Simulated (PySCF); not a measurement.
A side-by-side comparison of computed properties.

First species: C₃H₇F₃N₂Si₂.
SMILES: `C=C[Si@H]1N[Si@H](C(F)(F)F)N1`

Second species: C4H11NSi3.
SMILES: `N#C[C@@H]1[SiH2]C[Si@@H]1C[SiH3]`

Levels: PBE0/pcSseg-1 for dipole moment, HOMO energy, LUMO energy and HOMO–LUMO gap; GFN2-xTB for rotational constant A and rotational constant C. Geometries: GFN2-xTB. All species are isolated and taken at one optimised geometry, non-relativistic unless stated. Electronic properties by PySCF.

Dipoles, sizes and rotational constants follow the conformer. The torsions of the flexible species, by atom-mapped SMILES:
- `[CH2:1]=[CH:2][Si@H:3]1[NH:4][Si@H:5]([C:6]([F:7])([F:8])[F:9])[NH:10]1`: C1–C2–Si3–N4 137°, N4–Si5–C6–F7 81°
- `[N:1]#[C:2][C@@H:3]1[SiH2:4][CH2:5][Si@@H:6]1[CH2:7][SiH3:8]`: C5–Si6–C7–Si8 -35°

Which has the higher HOMO–LUMO gap?

The second: 7.50 eV against 6.27 eV, a difference of 1.23 eV.

Which has the higher rotational constant C?

The second: 0.820 GHz against 0.448 GHz, a difference of 0.372 GHz.

Which of the two has the higher LUMO energy, and by how much?

The second: -0.45 eV against -1.06 eV, a difference of 0.61 eV.

Which of the two has the higher dipole moment, and by how much?

The second: 4.49 D against 3.79 D, a difference of 0.70 D.

Which has the higher HOMO energy?

The first: -7.33 eV against -7.95 eV, a difference of 0.62 eV.

Which of the two has the higher rotational constant A, and by how much?

The first: 2.917 GHz against 1.356 GHz, a difference of 1.561 GHz.

On the first: The dipole equals about 12.6 × 10⁻³⁰ C·m (1 D = 3.33564 × 10⁻³⁰ C·m).

On the second: The dipole equals about 15.0 × 10⁻³⁰ C·m (1 D = 3.33564 × 10⁻³⁰ C·m).

Time and hardware: of two timed runs behind this (PBE0/pcSseg-1 NMR shielding; inputs of 17 to 19 atoms), the shorter took 43 s of wall time and the longer 2.9 min, on one thread of Intel Xeon at 2.5 GHz (where recorded). Some hosts were shared with other jobs.
